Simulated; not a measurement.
Two members of one family (Same ligands, another metal), computed with an electronic-structure code in the gas phase; def2 core potentials for Nb, Ta, no spin–orbit coupling. Binding counts from free atoms in the multiplicity of their measured ground term, without zero-point energy. Names give formal oxidation states. A dash marks a value that wasn't run or was left out as unsound. The structures are stationary points that may keep the symmetry of their start.

First: NbS(OiPr)3 (singlet, charge 0, PBE-D4/def2-SVP geometry).

```xyz
35

Nb   -0.1427    0.2593    0.2118
S     0.3890   -1.3421   -1.1825
O    -1.3592   -0.4068    1.4957
C    -2.0358   -1.5723    1.9758
C    -1.0133   -2.6141    2.4235
C    -2.9896   -2.0925    0.9034
H    -2.6261   -1.2338    2.8595
H    -0.4029   -2.9461    1.5584
H    -1.5183   -3.4999    2.8587
H    -0.3340   -2.1920    3.1912
H    -3.7104   -1.3056    0.6050
H    -2.4178   -2.4061    0.0055
H    -3.5628   -2.9643    1.2776
O    -0.9374    1.6837   -0.7424
C    -1.2803    2.1813   -2.0393
C    -2.3169    1.2653   -2.6853
C    -0.0158    2.3424   -2.8811
H    -1.7344    3.1845   -1.8659
H    -1.8878    0.2535   -2.8389
H    -2.6351    1.6655   -3.6693
H    -3.2142    1.1741   -2.0412
H     0.7136    3.0023   -2.3697
H     0.4598    1.3525   -3.0457
H    -0.2541    2.7861   -3.8686
O     1.4243    0.8676    1.0743
C     2.8399    0.7036    1.1933
C     3.5097    1.0066   -0.1454
C     3.1541   -0.6967    1.7156
H     3.1675    1.4570    1.9465
H     3.1730    0.2794   -0.9122
H     4.6123    0.9423   -0.0571
H     3.2476    2.0274   -0.4907
H     2.6430   -0.8779    2.6818
H     2.8105   -1.4607    0.9874
H     4.2445   -0.8235    1.8703
```

```csv
level,HOMO (eV),LUMO (eV),gap (eV),vertical triplet (eV),binding per atom (eV)
PBE-D4/def2-SVP,-5.92,-1.90,4.02,–,4.43
PBE-D4/def2-TZVP,-5.98,-2.03,3.95,3.71,4.37
r2SCAN-D4/def2-TZVP,-6.23,-1.95,4.28,3.66,4.28
PBE0-D4/def2-SVP,-7.13,-1.21,5.92,–,4.33
BHLYP-D4/def2-TZVP,-8.12,-0.36,7.76,–,4.13
```

Metal–donor distances: 1 × S 2.19 Å, 3 × O 1.89 Å.

Second: TaS(OiPr)3 (singlet, charge 0, PBE-D4/def2-SVP geometry).

Cartesian coordinates in Å:
```
Ta 0.2160 -0.2173 0.0483
S -1.6201 -0.9394 1.0301
O 1.0467 -1.6474 -0.8942
C 0.8397 -2.9473 -1.4568
C -0.3409 -2.9085 -2.4265
C 0.6613 -3.9727 -0.3392
H 1.7710 -3.1803 -2.0236
H -1.2748 -2.6622 -1.8789
H -0.4764 -3.8898 -2.9237
H -0.1786 -2.1411 -3.2110
H 1.5368 -3.9664 0.3396
H -0.2463 -3.7359 0.2553
H 0.5513 -4.9934 -0.7581
O 1.3986 0.4560 1.3775
C 1.4967 0.9529 2.7156
C 0.5513 2.1385 2.8959
C 2.9559 1.2972 2.9957
H 1.1755 0.1300 3.3957
H 0.8337 2.9677 2.2147
H 0.5871 2.5151 3.9384
H -0.4932 1.8369 2.6740
H 3.6040 0.4149 2.8307
H 3.2973 2.1104 2.3231
H 3.0830 1.6339 4.0444
O -0.2638 1.1647 -1.1654
C -1.3379 1.9411 -1.7056
C -2.0040 2.7448 -0.5918
C -2.3106 1.0282 -2.4481
H -0.8659 2.6431 -2.4316
H -2.4618 2.0588 0.1512
H -2.7973 3.4021 -1.0003
H -1.2604 3.3812 -0.0697
H -1.7843 0.4565 -3.2379
H -2.7723 0.3087 -1.7412
H -3.1174 1.6188 -2.9267
```

Question: Estimate the same table for the second.

Answer: 
| level | HOMO (eV) | LUMO (eV) | gap (eV) | vertical triplet (eV) | binding per atom (eV) |
| --- | --- | --- | --- | --- | --- |
| PBE-D4/def2-SVP | -5.81 | -1.48 | 4.33 | – | 4.45 |
| PBE-D4/def2-TZVP | -5.84 | -1.59 | 4.26 | 4.04 | 4.40 |
| r2SCAN-D4/def2-TZVP | -6.09 | -1.45 | 4.64 | 4.01 | 4.32 |
| PBE0-D4/def2-SVP | -7.00 | -0.74 | 6.27 | – | 4.36 |
| BHLYP-D4/def2-TZVP | -7.94 | 0.20 | 8.14 | – | 4.16 |

Metal–donor distances: 1 × S 2.20 Å, 3 × O 1.90 Å.

Wall-clock times with 35 atoms in the input: PBE-D4/def2-SVP single point (2 runs), 2.8 to 3.8 s each; BHLYP-D4/def2-TZVP single point (2 runs), 3.5 to 5.5 s each; PBE0-D4/def2-TZVP single point (2 runs), 4 to 5.5 s each; PBE0-D4/def2-SVP single point (2 runs), 3.9 to 6 s each; PBE-D4/def2-TZVP single point (7 runs), 3.2 to 14 s each; r2SCAN-D4/def2-TZVP single point (4 runs), 6.5 to 18 s each; PBE-D4/def2-SVP relaxation (2 runs), 22 s to 2.1 min each. They ran on one NVIDIA H100 GPU, with 2 threads of AMD EPYC 7R13. Launch command: `dft run in.yaml --threads 2 --pin off --events-out ev --progress --plain --max-ram 22528MiB --backend cuda --devices 0, --max-vram 18GiB`. The times give a sense of scale, and aren't a controlled comparison. The hosts and some GPUs were shared, and the program was a development build.
